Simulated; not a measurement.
Question: These are the eigenvalues of the occupied orbitals of an atom or ion with whole-number occupations (eV). Calculated with a radial shooting solver on a logarithmic mesh with Libxc functionals: Dirac Kohn-Sham, BLYP, spin-unpolarised, spherical densities, finite nucleus; Fermi nuclear charge, rms radius of each element as measured or else 0.836 A^(1/3) + 0.57 fm.

orbital  eigenvalue
1s1/2     -160578.6
2s1/2     -40941.38

Which element is it, and in what charge state? The configuration may be excited. Open shells, if any, fill j = l - 1/2 first.

Answer: Z = 101, mendelevium, charge +97: Md97+ in [He] 2s2. The 1s level, -5901.2 hartree, gives Z - s = 108.6 by -(Z - s)^2/2, which with screening and relativity narrows Z to a few neighbours, and the depths must fix Z and the occupations together.

The run behind this needed 0.02 s (wall time) on one thread (processor not recorded).
